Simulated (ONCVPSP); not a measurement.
# Pu: variants of one ONCV potential

Base potential:

* Element: plutonium
* Generator: ONCVPSP 4.0.1
* Type: optimised norm-conserving Vanderbilt (ONCV)
* Functional: PBEsol
* Relativity: fully relativistic
* Frozen core: [Xe] 4f14 5d10
* Valence charge: 16
* Reference configuration: 5f6 6s2 6p6 7s1 (charge +1)
* Partial waves: 6s+7s: rc 2.65 bohr, ncon 4, nbas 8, qcut 5.4 1/bohr, 2 projectors; 6p: rc 2.55 bohr, ncon 4, nbas 7, qcut 5.7 1/bohr, 2 projectors, debl 1.2 Ha; d scattering state at 0.05 Ha: rc 2.25 bohr, ncon 5, nbas 9, qcut 4.1 1/bohr, 3 projectors, debl 3.8 Ha; 5f: rc 1.80 bohr, ncon 4, nbas 9, qcut 7.7 1/bohr, 1 projector
* Local potential: polynomial inside 1.25 bohr (lpopt 5, dvloc0 -1 Ha)
* Core correction: Teter function, fcfact 4, rcfact 1.2

Open shells are filled in proportion to 2j + 1.

Cutoffs, loose and tight: the cutoffs (Ha) at which the residual kinetic energy of the hardest occupied pseudo-wave falls to 1 and 0.1 mHa per electron. They do not see the model core or the augmentation charge, which bear on the density cutoff. Test errors are all-electron minus pseudo excitation energies from the reference, over the configurations 5f6 6s2 6p6 7s2; 5f6 6s2 6p6 7s0; 5f5 6s2 6p6 7s0; 5f5 6s2 6p6 6d1 7s1. A dash means not determined; rows that change the core or the reference have their own tests.

A true bound ghost makes a file unfit for plane-wave use even where its test errors are small: the radial tests pick states by their node count and pass the ghost by.

| change | outcome | cutoff, loose | cutoff, tight | bound ghosts | GHOST(+) flags above zero | largest test error (meV) |
| --- | --- | --- | --- | --- | --- | --- |
| base | generated | 30 Ha | 96 Ha | s, p3/2 | d5/2, p1/2, d3/2 | +59 |
| core correction Teter function, fcfact 4, rcfact 0.96 | generated | 30 Ha | 96 Ha | s, p3/2 | d5/2, p1/2, d3/2 | +68 |
| core correction Teter function, fcfact 4, rcfact 1.12 | generated | 30 Ha | 96 Ha | s, p3/2 | d5/2, p1/2, d3/2 | +62 |
| core correction Teter function, fcfact 4, rcfact 1.26 | generated | 30 Ha | 96 Ha | s, p3/2 | d5/2, p1/2, d3/2 | +57 |
| core correction Teter function, fcfact 4, rcfact 1.34 | generated | 30 Ha | 96 Ha | s, p3/2 | d5/2, p1/2, d3/2 | +54 |
| core correction Teter function, fcfact 4, rcfact 1.52 | generated | 30 Ha | 96 Ha | s, p3/2 | d5/2, p1/2, d3/2 | +48 |
| core correction Teter function, fcfact 4, rcfact 1.62 | generated | 30 Ha | 96 Ha | s, p3/2 | d5/2, p1/2, d3/2 | +46 |
| core correction Teter function, fcfact 4, rcfact 1.72 | generated | 30 Ha | 96 Ha | s, p3/2 | d5/2, p1/2, d3/2 | +44 |
| core correction Teter function, fcfact 4, rcfact 1.92 | generated | 30 Ha | 96 Ha | s, p3/2 | d5/2, p1/2, d3/2 | -73 |

(1) What comes out with this change to the base: core correction Teter function, fcfact 4, rcfact 2.06?

## Answers

(1) outcome: generated; cutoff, loose: 30 Ha; cutoff, tight: 96 Ha; bound ghosts: s, p3/2; GHOST(+) flags above zero: d5/2, p1/2, d3/2; largest test error (meV): -179.

Reading the sweep of the rcfact (base included, trends over the rows without a ghost): Bound ghosts are found at 0.96, 1.12, 1.2, 1.26, 1.34, 1.52, 1.62, 1.72, 1.92, 2.06. Every judged row has one, so this setting neither creates nor removes them.

Time and hardware: 10 timed runs behind this took 17 to 18 s of wall time each (median 17 s), on one thread (processor not recorded).
